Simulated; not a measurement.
One change: `BrC1=N[SiH2]1` becomes `[SiH3]OC1=N[SiH2]1`.

PBE0-D4/def2-TZVP geometries, multiplicity 1.

Scalar relativity is left out up to krypton. Spin–orbit coupling is left out; it splits and shifts lone-pair levels of the heavy atoms by tenths of an eV.

| property | `BrC1=N[SiH2]1` |
| --- | --- |
| LUMO energy (PBE0/def2-TZVPP) / eV | -1.47 |
| HOMO–LUMO gap (PBE0/def2-TZVPP) / eV | 5.75 |
| HOMO–LUMO gap (B3LYP/def2-TZVPP) / eV | 5.33 |
| HOMO energy (PBE/def2-TZVPP) / eV | -6.07 |
| size of the dipole moment (PBE/def2-TZVPP) / D | 2.22 |
| LUMO energy (PBE/def2-TZVPP) / eV | -2.30 |

(1) Give the same properties after the change, and the shifts. (Best estimate.)

## Answers

(1) The program gave:
```tsv
property	`[SiH3]OC1=N[SiH2]1`	shift
LUMO energy (PBE0/def2-TZVPP) / eV	-0.81	0.66
HOMO–LUMO gap (PBE0/def2-TZVPP) / eV	6.27	0.52
HOMO–LUMO gap (B3LYP/def2-TZVPP) / eV	5.85	0.52
HOMO energy (PBE/def2-TZVPP) / eV	-5.87	0.20
size of the dipole moment (PBE/def2-TZVPP) / D	0.79	-1.43
LUMO energy (PBE/def2-TZVPP) / eV	-1.65	0.65
```

With PBE0 the HOMO rises by 0.14 eV and the LUMO rises by 0.66 eV, so the gap widens by about 0.52 eV. PBE moves the HOMO by 0.20 eV and ωB97M-V by 0.02 eV. Dipoles are sizes alone; their direction can turn.

B3LYP here is the variant with VWN-RPA as its local correlation; programs differ in this.

Positive LUMOs are unbound, so they and the gaps depend on the basis.

Wall-clock times of runs on species here (6 to 10 atoms): PBE0-D4/def2-TZVPP single point (2 runs), 3.4 to 4.2 s each on 2 to 4 threads; B97M-V/def2-TZVPP single point, 9.5 s on 2 threads; PBE0-D4/def2-TZVP relaxation (2 runs), 30 to 38 s each on 2 to 4 threads; PBE0-D4/def2-TZVP vibrational analysis, 1.9 min on 2 threads. The processor was Arm Neoverse V1. The hosts were shared, and the program was a development build.
